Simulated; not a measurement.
Reactions of `F[Si]([SiH3])(Cl)Cl`.

Isolated molecules relaxed with PBE0-D4/def2-TZVP; ΔE leaves out vibrations. CBS: MP2 limit from def2 TZ/QZ plus the TZ coupled-cluster correction, frozen cores. This one scheme is used for every species. DFT in def2-TZVPP. For Br, Ge outer-core shells are correlated without core-valence functions, which leaves a few kJ/mol of doubt a bond. Scalar relativity is left out up to krypton. Each species was taken in one conformer, which may not be the lowest.

| reaction | B2PLYP (kcal/mol) | MP2/CBS(def2) (kcal/mol) |
| --- | --- | --- |
| `F[Si]([SiH3])(Cl)Cl` + HCl → `F[Si](Cl)(Cl)Cl` + SiH₄ | -23.0 | -24.6 |
| `F[Si]([SiH3])(Cl)Cl` + NH₃ → `N[Si](F)([SiH3])Cl` + HCl | 8.3 | 9.4 |
| `F[Si]([SiH3])(Cl)Cl` + `S[S][GeH3]` → `[SiH3]SS` + `F[Si](Cl)(Cl)[GeH3]` | -5.6 | -6.9 |
| `F[Si]([SiH3])(Cl)Cl` + `[OH][Al]([Cl])[Br]` → `[SiH3][O][Al]([Cl])[Br]` + `F[SiH](Cl)Cl` | -27.3 | -27.5 |
| `F[Si]([SiH3])(Cl)Cl` + `O=C1C[SiH]1[SiH2]O` → `O=C1C[SiH]1[SiH3]` + `O[SiH2][Si](F)(Cl)Cl` | 0.4 | 0.3 |
| `F[Si]([SiH3])(Cl)Cl` + CH₃SH → `CS[Si](F)(Cl)Cl` + SiH₄ | -15.3 | -18.3 |

Problem. Give the CCSD(T)/CBS values in the same order. (An estimate is asked.)

Solution. The calculation gave: -22.3, 8.4, -6.1, -26.1, 0.4, -15.8 kcal/mol.

Largest T1 diagnostic: 0.017, for `O=C1C[SiH]1[SiH3]`.

Wall-clock times of runs on species here (2 to 12 atoms): PBE0-D4/def2-TZVPP single point (17 runs), 0.2 to 11 s each; PBE0-D4/def2-TZVP vibrational analysis (16 runs), 1.5 s to 3.4 min each. They ran on 2 to 4 threads of various AMD EPYC, Arm Neoverse and Intel Xeon processors (where recorded). Some hosts were shared, so the times are rough. The program was a development build.
